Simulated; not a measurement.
Two members of one family (Same ligands, another metal), computed with an electronic-structure code in the gas phase; def2 core potentials for Ag, no spin–orbit coupling. Binding counts from free atoms in the multiplicity of their measured ground term, without zero-point energy. A dash marks a value that wasn't run or was left out as unsound. The structures are stationary points that may keep the symmetry of their start.

First: (AgOH)2 ring (singlet, charge 0, PBE-D4/def2-SVP geometry).

```xyz
6

Ag    0.4768    0.9540    0.9338
O     0.1454   -1.2390    1.2638
Ag   -0.0644   -1.0411   -0.9597
O     0.4827    1.1060   -1.3025
H    -0.7344   -1.3816    1.6653
H    -0.3062    1.6017   -1.6006
```

```
               level  HOMO (eV)  LUMO (eV)  gap (eV)  vertical IE (eV)  vertical triplet (eV)  binding per atom (eV)
     PBE-D4/def2-SVP      -4.80      -3.11      1.68                 –                      –                   2.72
 r2SCAN-D4/def2-TZVP      -5.11      -2.97      2.14              7.99                   1.81                   2.63
r2SCANh-D4/def2-TZVP      -5.63      -2.63      3.00                 –                      –                   2.57
   PBE0-D4/def2-TZVP      -6.29      -2.30      3.99              8.22                   2.28                   2.53
   ωB97X-V/def2-TZVP      -8.62      -0.37      8.25                 –                      –                   2.64
```

Second: (CuOH)2 ring (singlet, charge 0, PBE-D4/def2-SVP geometry).

```
atom   x (Å)   y (Å)   z (Å)
 Cu1   0.413  -0.600   0.864
  O2  -0.519   1.143   1.043
 Cu3  -0.415   0.600  -0.864
  O4   0.520  -1.142  -1.043
  H5  -1.418   1.059   1.416
  H6   1.419  -1.059  -1.415
```

Question: Estimate how these quantities change from the first to the second (second minus first).

Answer: 
```json
{"level": "PBE-D4/def2-SVP", "Δ HOMO (eV)": "1.16", "Δ LUMO (eV)": "0.77", "Δ gap (eV)": "-0.39", "Δ vertical IE (eV)": "–", "Δ vertical triplet (eV)": "–", "Δ binding per atom (eV)": "0.47"}
{"level": "r2SCAN-D4/def2-TZVP", "Δ HOMO (eV)": "0.71", "Δ LUMO (eV)": "0.46", "Δ gap (eV)": "-0.26", "Δ vertical IE (eV)": "-0.32", "Δ vertical triplet (eV)": "-0.20", "Δ binding per atom (eV)": "0.33"}
{"level": "r2SCANh-D4/def2-TZVP", "Δ HOMO (eV)": "0.58", "Δ LUMO (eV)": "0.51", "Δ gap (eV)": "-0.07", "Δ vertical IE (eV)": "–", "Δ vertical triplet (eV)": "–", "Δ binding per atom (eV)": "0.33"}
{"level": "PBE0-D4/def2-TZVP", "Δ HOMO (eV)": "0.35", "Δ LUMO (eV)": "0.53", "Δ gap (eV)": "0.19", "Δ vertical IE (eV)": "-0.18", "Δ vertical triplet (eV)": "-0.09", "Δ binding per atom (eV)": "0.30"}
{"level": "ωB97X-V/def2-TZVP", "Δ HOMO (eV)": "0.20", "Δ LUMO (eV)": "0.53", "Δ gap (eV)": "0.33", "Δ vertical IE (eV)": "–", "Δ vertical triplet (eV)": "–", "Δ binding per atom (eV)": "0.30"}
```

Wall-clock times with 6 atoms in the input: PBE-D4/def2-SVP single point (2 runs), 0.9 to 2 s each; PBE0-D4/def2-TZVP single point (6 runs), 1.7 to 29 s each; r2SCANh-D4/def2-TZVP single point (2 runs), 3.2 to 8 s each; r2SCAN-D4/def2-TZVP single point (6 runs), 3.4 to 35 s each; wB97X-V/def2-TZVP single point (2 runs), 6 to 12 s each; PBE-D4/def2-SVP relaxation (2 runs), 7 to 15 s each. They ran on 2 to 4 threads of Arm Neoverse V1 or Arm Neoverse V2. Launch command of the longest: `dft run in.yaml --threads 2 --pin off --events-out ev --progress --plain --max-ram 4352MiB`. Each time covers all that its run computed. The hosts were shared with other jobs. The program was a development build.
